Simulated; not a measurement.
Species: Er. Configuration: [Xe] 4f12 6s2. Method: Dirac Kohn-Sham, LDA (Slater exchange, Perdew-Wang correlation), spin-unpolarised, spherical densities, point nucleus; open shells fill j = l - 1/2 first; computed with a radial shooting solver on a logarithmic mesh with Libxc functionals.

Normalised radial functions P(r) = r R(r) (large component), r in bohr:

```
   r/bohr * 4d5/2, o 5s1/2 (the largest magnitude, 1.45, reaches the edge; | marks zero, & curves that meet)
 0.001382                             *o
 0.001609                             *o
 0.001873                             *o
 0.002198                             * o
 0.002559                             * o
 0.003003                             * o
 0.003496                             * o
  0.00407                             * o
 0.004776                             *  o
  0.00556                             *  o
 0.006524                             *  o
 0.007595                             *  o
 0.008842                             *  o
  0.01038                             *  o
  0.01208                             *  o
  0.01418                             *  o
   0.0165                             * o
  0.01921                             |&
  0.02255                             |&
  0.02625                             o*
   0.0308                           o | *
  0.03586                          o  |  *
  0.04174                         o   |   *
  0.04899                        o    |    *
  0.05703                        o    |      *
  0.06692                         o   |       *
  0.07791                          o  |          *
   0.0907                            o|            *
   0.1064                             | o           *
   0.1239                             |   o          *
   0.1442                             |     o        *
   0.1693                             |      o     *
   0.1971                             |     o  *
   0.2313                             |  &
   0.2692                         * o |
   0.3134                 *     o     |
   0.3678         *         o         |
   0.4282    *              o         |
   0.5025  *                   o      |
    0.585   *                        o|
    0.681      *                      |     o
   0.7991           *                 |            o
   0.9303                *            |                 o
    1.092                     *       |                   o
    1.271                        *    |                  o
     1.48                           * |               o
    1.736                            *|           o
    2.021                             *       o
    2.372                             *   o
    2.762                             * o
    3.215                             *o
    3.773                             &
    4.392                             &
    5.154                             &
        6                             &
    6.985                             &
    8.197                             &
    9.543                             &
     11.2                             &
    13.04                             &
```

4d5/2: eigenvalue -161.65 eV, 1 radial node at r = 0.247 bohr, <r> = 0.589 bohr, 90 % of the charge inside 0.887 bohr. 5s1/2: eigenvalue -51.911 eV, 4 radial nodes at r = 0.0246, 0.0977, 0.255, 0.603 bohr, <r> = 1.25 bohr, 90 % of the charge inside 1.82 bohr.

Cost: the run behind this took 0.25 s (wall time) on one thread (processor not recorded).
